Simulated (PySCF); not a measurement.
An unknown is described by computed data only.

Formula: C3H11InO.

| Property | Result |
| --- | --- |
| 13C NMR | chemical shifts (computed TMS as zero) by class: -6.2 (3 C) ppm [GIAO KT2/pcSseg-1 (def2-TZVP on In)] |
| UV, strongest line | among the 10 lowest singlet transitions: S6/S7 at 6.81 eV (182 nm, f = 0.071 summed over these states) [TDDFT PBE0/def2-SVPD] |
| Valence photoelectron | vertical ionisation energy: 8.52 eV [ΔSCF PBE0/def2-SVPD] |
| NMR, other nuclei | isotropic shieldings of nuclei other than C and H, by class: 304 (1 O) ppm [GIAO KT2/pcSseg-1 (def2-TZVP on In)] |
| Polarisability | 86.1 au [PBE0/def2-SVPD] |
| 1H NMR | chemical shifts (computed TMS as zero) by class: 1.22 (2 H), -0.19 (9 H) ppm [GIAO KT2/pcSseg-1 (def2-TZVP on In)] |
| Rotational structure | rotational constants A, B, C: 2.324, 2.210, 2.046 GHz [PBE0-D3(BJ)/def2-SVP] |
| Triplet | lowest triplet excitation (Tamm–Dancoff): 4.96 eV [TDA PBE0/def2-SVPD] |
| Dipole | 2.90 D [PBE0/def2-SVPD] |
| UV, first state | lowest singlet excitation: 5.10 eV (243 nm, f = 0.016) [TDDFT PBE0/def2-SVPD] |

The electronic properties come from PySCF, for the isolated species, density fitting. Levels stand in brackets. Geometry: PBE0-D3(BJ)/def2-SVP; no solvent, vibrations or thermal averaging. Atoms past krypton carry effective core potentials; spin–orbit coupling is left out. NMR classes are plain means over equivalent atoms (diastereotopic ones count apart unless rotation or inversion swaps them), as if these changed places fast.

Q: Give a SMILES that accounts for the data.

A: 3 carbons fall into 1 class: carbon bonded to In and 3 H (-6.2 ppm, 3 C). Hydrogen classes from least to most shielded: 2 H on an oxygen bonded to In and 2 H (1.22 ppm), 9 H on 3 like atoms (carbon bonded to In and 3 H) (-0.19 ppm). The other shieldings belong to: 304 ppm, oxygen bonded to In and 2 H. By its constants the optimised geometry is an asymmetric top. Structure: In(H2O)Me3, `[CH3][In]([CH3])([CH3])<-[OH2]`. The assignments are read from this structure; whether some other isomer fits the data as well wasn't checked. NMR values of atoms bound to In lack the spin–orbit term that these neighbours bring.

Wall times with 16 atoms in the input: KT2/pcSseg-1 In:def2-TZVP NMR shielding, 25 s; TDDFT PBE0/def2-SVPD, 89 s; PBE0-D3(BJ)/def2-SVP geometry optimisation, 2.7 min. They ran on one thread of Arm Neoverse V2. This isn't a like-for-like benchmark. The hosts were shared with other jobs.
